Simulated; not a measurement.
Consider the formal exchange of groups at a Te–C bond: `[AlH2][CH2]C[TeH]` + `[SbH3]` → `[SbH2][TeH]` + `C[CH2][AlH2]`.

Computed with an electronic-structure code on PBE0-D4/def2-TZVP structures; ΔE is electronic, products minus reactants. CBS: MP2 limit from def2 TZ/QZ plus the TZ coupled-cluster correction, frozen cores. Functionals use def2-TZVPP. HSE06 is defined as in plane-wave codes. Elements past krypton have def2 core potentials. For Sb, Te outer-core shells are correlated without core-valence functions, which leaves a few kJ/mol of doubt a bond. One conformer a species, not always the lowest.

| level | ΔE (kJ/mol) |
| --- | --- |
| HSE06-D4 | -115.2 |
| CAM-B3LYP-D4 | -110.5 |
| ωB97M-V | -110.5 |
| r2SCAN0 | -117.4 |
| RPA@PBE/def2-TZVPP | -94.6 |
| HF/def2-SVP | -129.1 |
| SCS-MP2/def2-QZVPP | -110.2 |
| MP2/CBS(def2) | -115.3 |

**Question.** What does CCSD(T)/CBS give? (Best estimate.)

**Answer.** The calculation gave: -110.3 kJ/mol. The listed levels differ from it by -4.9, -0.2, -0.2, -7.1, 15.7, -18.8, 0.1, -5.0 kJ/mol.

Largest T1 diagnostic among the species: 0.014.

From PBE to PBE0 (25 % exact exchange), in def2-TZVPP and without D4, ΔE moves by −3.6 kJ/mol. Leaving LDA and LC-ωPBE aside and taking each functional with its dispersion term where it has one, the values, not all of them listed here, spread over 15.9 kJ/mol, from BHLYP-D4 to B97M-V. LDA lies +7.9 kJ/mol from PBE without D4.

CCSD(T)/CBS has its own doubt, a few kJ/mol and more with outer-core shells, so smaller differences from it don't rank the levels.

Wall-clock times of runs on species here (4 to 11 atoms): CCSD(T)/def2-SVP single point (4 runs), 0.3 to 5.5 s each on 2 to 4 threads; LC-wPBE/def2-TZVPP single point (2 runs), 1.6 to 3 s each on 2 to 4 threads; CCSD(T)/def2-QZVPP single point, 8.5 s on 2 threads; PBE0-D4/def2-TZVP vibrational analysis (4 runs), 3.5 s to 2.3 min each on 2 to 4 threads. The processor was Arm Neoverse V2 (where recorded). Some hosts were shared, so the times are rough. The program was a development build.
